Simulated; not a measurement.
Reactions of `O[Si](O)(O)[O][GaH2]`.

Calculated with an electronic-structure code (gas phase, PBE0-D4/def2-TZVP geometries, no zero-point term in ΔE). CCSD(T)/CBS adds triple-zeta CCSD(T) − MP2 to the extrapolated MP2 energy (def2 sets, frozen cores). This one scheme is used for every species. For Br, Ga, Ti outer-core shells are correlated without core-valence functions, which leaves a few kJ/mol of doubt a bond. Scalar relativity is left out up to krypton. Each species was taken in one conformer, which may not be the lowest. Close contacts that the SMILES don't draw, and that count in the energies: Ga···O 2.20 Å in `O[Si](O)(O)[O][GaH2]`.

```csv
reaction,MP2/CBS(def2) (kcal/mol),CCSD(T)/CBS(def2) (kcal/mol)
`O[Si](O)(O)[O][GaH2]` + `[OH][Al]([F])[Cl]` → `O[Si](O)(O)[O][Al]([F])[Cl]` + `[OH][GaH2]`,1.5,1.3
`O[Si](O)(O)[O][GaH2]` + `CNC` → `C[N](C)[GaH2]` + `O[Si](O)(O)O`,8.0,8.5
`O[Si](O)(O)[O][GaH2]` + `C[O][Ti]([OH])([O]C)[O]C` → `C[O][Ti]([O]C)([O]C)[O][Si](O)(O)O` + `[OH][GaH2]`,-1.4,-1.6
`O[Si](O)(O)[O][GaH2]` + H–F → `O[Si](O)(O)F` + `[OH][GaH2]`,-2.0,-2.3
`O[Si](O)(O)[O][GaH2]` + PH₃ → `[PH2][GaH2]` + `O[Si](O)(O)O`,11.4,11.3
`O[Si](O)(O)[O][GaH2]` + HBr → `[GaH2][Br]` + `O[Si](O)(O)O`,-10.7,-10.3
`O[Si](O)(O)[O][GaH2]` + H₂O → `[OH][GaH2]` + `O[Si](O)(O)O`,7.1,7.1
`O[Si](O)(O)[O][GaH2]` + `BN` → `B[NH][GaH2]` + `O[Si](O)(O)O`,12.3,12.5
`O[Si](O)(O)[O][GaH2]` + `[CH3][AlH][O][SiH3]` → `[CH3][AlH][O][SiH2][GaH2]` + `O[Si](O)(O)O`,24.0,22.3
```

Largest T1 diagnostic: 0.022, for `C[O][Ti]([OH])([O]C)[O]C`.

Wall times of runs on species here (2 to 24 atoms): PBE0-D4/def2-TZVP relaxation (20 runs), 0.76 to 91 s each on 2 to 11 threads, plus one NVIDIA H100 GPU for 5 of the runs; PBE0-D4/def2-TZVP vibrational analysis (18 runs), 0.8 s to 4.1 min each on 2 to 4 threads, plus one NVIDIA H100 GPU for 3 of the runs. They ran on various AMD EPYC and Arm Neoverse processors (where recorded). Some hosts and some GPUs were shared, so the times are rough. The program was a development build.
